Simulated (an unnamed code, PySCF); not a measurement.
Gas-phase reaction R1 → P1, each structure at its B3LYP-D3(BJ)/def2-TZVP stationary point, reached from a drawn start; harmonic modes at that level show minima.
R1, BH7O2Sn (SMILES B[O][SnH3].O) (charge 0, multiplicity 1):
```xyz
11

O      0.6277     0.0282     0.3421
Sn    -1.3733    -0.2999     0.2781
H     -1.6980    -0.9546     1.8273
H     -1.6109    -1.4411    -0.9598
H     -2.0909     1.2199     0.0422
B      1.4544    -0.2017     1.3720
H      1.0466    -0.6545     2.4096
H      2.6180     0.0550     1.2310
O      0.0275     0.9753    -2.1568
H      0.3249     0.4851    -2.9295
H      0.6737     0.7883    -1.4561
```
P1, BH7O2Sn (SMILES BO.[OH][SnH3]) (charge 0, multiplicity 1):
```xyz
11

B     -2.0283    -0.9720     1.4224
H     -2.7033    -1.8657     1.8421
H     -2.5178     0.0729     1.0815
O     -0.7044    -1.1662     1.3376
H     -0.2122    -0.3934     0.9830
Sn     1.6800     0.4971    -1.4715
H      2.6890     1.8462    -1.7570
H      0.5590     0.2547    -2.7376
H      2.5161    -0.9069    -1.0092
O      0.6259     0.9158     0.1819
H      0.0961     1.7174     0.1269
```

P less R. No zero-point or thermal terms; no spin–orbit coupling. One arrangement of each flexible species, with no search for the lowest. No counterpoise correction.

Cores are frozen in the correlated methods. In cc and def2 sets filled d and f shells under p-block atoms count as core.

Codes used: the unnamed code with Gaussian orbitals; PySCF for the D3/D4 terms. No computed number here is a measurement. Elements past Kr take the def2 small-core potentials, without spin–orbit coupling.

```json
[
 {"level": "HF/def2-QZVPPD", "reaction energy (meV)": "-8.7"},
 {"level": "PBE-D3(BJ)/def2-TZVPPD", "reaction energy (meV)": "-18.5"},
 {"level": "revPBE-D3(BJ)/def2-TZVPPD", "reaction energy (meV)": "-18.7"},
 {"level": "r2SCAN-D4/def2-TZVPPD", "reaction energy (meV)": "7.0"},
 {"level": "BHLYP-D4/def2-TZVPPD", "reaction energy (meV)": "27.0"},
 {"level": "CAM-B3LYP-D4/def2-TZVPPD", "reaction energy (meV)": "-10.3"},
 {"level": "wB97M-V/def2-TZVPPD", "reaction energy (meV)": "(withheld)"},
 {"level": "SCS-MP2/def2-SVPD", "reaction energy (meV)": "(withheld)"},
 {"level": "CCSD/def2-TZVPPD", "reaction energy (meV)": "(withheld)"}
]
```

Question: Fill in the missing entries.

Answer: 
- wB97M-V/def2-TZVPPD, reaction energy (meV): 28.9
- SCS-MP2/def2-SVPD, reaction energy (meV): 41.6
- CCSD/def2-TZVPPD, reaction energy (meV): 30.0
